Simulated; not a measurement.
Two isomers of C7H12O2: A = `CC(=O)/C=C(\O)C(C)C`, B = `C=CC(=O)OCCCC`.

Program: an electronic-structure code. Geometries: PBE0-D4/def2-TZVP. ΔE: electronic, gas phase. CBS: MP2 limit from def2 TZ/QZ plus the TZ coupled-cluster correction, frozen cores. DFT in def2-TZVPP. B3LYP here is the variant with VWN-RPA as its local correlation; programs differ in this. One conformer a species, not always the lowest.

Problem. Which isomer does CCSD(T)/CBS put lower? Give the gap. (An estimate is asked.)

Solution. The calculation gave: A, by 47.6 kJ/mol.

Problem. Give E(B) − E(A) in kJ/mol with PBE-D4, BLYP-D4, CCSD(T)/def2-SVP, B3LYP-D4, CCSD(T)/def2-TZVPP, CCSD/def2-TZVPP, HF/def2-TZVPP. (Best estimate.)

Solution. The calculation gave: PBE-D4 71.1, BLYP-D4 59.2, CCSD(T)/def2-SVP 41.1, B3LYP-D4 55.2, CCSD(T)/def2-TZVPP 45.7, CCSD/def2-TZVPP 38.9, HF/def2-TZVPP 17.3. None reverses the order clearly.

Largest T1 diagnostic: 0.015.

From r2SCAN to r2SCAN0 (25 % exact exchange), in def2-TZVPP and without D4, E(B) − E(A) moves by −5.0 kJ/mol. In def2-TZVPP, CCSD(T) changes the Hartree–Fock value by +28.5 kJ/mol (the triples alone add +6.9 kJ/mol) and MP2 changes it by +40.1 kJ/mol.

Wall times of runs on species here (21 atoms): CCSD(T)/def2-SVP single point (2 runs), 3.2 to 3.7 s each; PBE0-D4/def2-TZVP relaxation (2 runs), 28 to 37 s each. They ran on one NVIDIA H100 GPU, with 4 to 5 threads of AMD EPYC 7R13. The hosts and some GPUs were shared with other jobs. The program was a development build.
